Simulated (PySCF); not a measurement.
C3H9Bi (SMILES [CH3][Bi]([CH3])[CH3]), singlet, geometry from GFN2-xTB (such geometries of metal compounds can be far from the true shape) (core potentials on Bi). Base run: B3LYP/def2-SV(P) (PySCF).

The PySCF input:
```python
from pyscf import gto, scf, dft

mol = gto.M(
    atom='''
Bi   -0.00265924   -0.00463990    0.32774277
C    -1.05486994   -1.53919065   -0.96882360
H    -0.64425811   -2.52383649   -0.78776141
H    -0.90946744   -1.27908881   -2.00731595
H    -2.11451925   -1.54953889   -0.74958142
C    -0.80582360    1.70974853   -0.92080720
H    -0.65333574    1.48323884   -1.96613109
H    -0.28504596    2.62610321   -0.67562231
H    -1.86385686    1.84117722   -0.73586087
C     1.88353121   -0.13071016   -0.92504196
H     1.61103079   -0.12000137   -1.97045578
H     2.41685485   -1.04639693   -0.70569174
H     2.52628836    0.71436864   -0.71619253
''',
    basis='def2-sv(p)',
    ecp={'Bi': 'def2-sv(p)'},
    verbose=3,
)

mf = dft.RKS(mol)
mf.xc = 'b3lyp'
mf.kernel()
mf.analyze()
```

Each row names what was changed in the base input (with any setting that the change needs).

| change | ΔE vs base (eV) | <S^2> | SCF cycles | dipole (D) |
|---|---|---|---|---|
| base | 0.00 | 0.000 | 10 | 0.24 |
| charge = 0; multiplicity = 3 | 5.03 | 2.005 | 21 | 0.70 |
| reference = unrestricted | 0.00 | 0.000 | 10 | 0.24 |
| charge = 0; multiplicity = 5 | 10.56 | 6.010 | 24 | 3.05 |
| charge = 0; multiplicity = 3; reference = restricted open-shell | 5.07 | 2.000 | 20 | 0.65 |
| charge = -1; multiplicity = 2 | 2.10 | 0.752 | 39 | - |
| charge = 2; multiplicity = 1 | 23.63 | 0.000 | 13 | - |
| charge = 1; multiplicity = 2 | 8.55 | 0.754 | 15 | - |
| charge = 1; multiplicity = 4 | 14.23 | 3.764 | 23 | - |
| charge = -1; multiplicity = 2; reference = restricted open-shell | 2.11 | 0.750 | 14 | - |

Open shells are given as the SCF converged; they aren't shown to be the lowest states, and a large step between rows can be another state.

All states are at the same geometry, so the differences are vertical. Another spin state of an ion may lie lower. Anions depend strongly on diffuse functions, and one that lies above the neutral species isn't bound at this level. A row whose <S^2> is well above S(S+1) is a mixture of spin states.
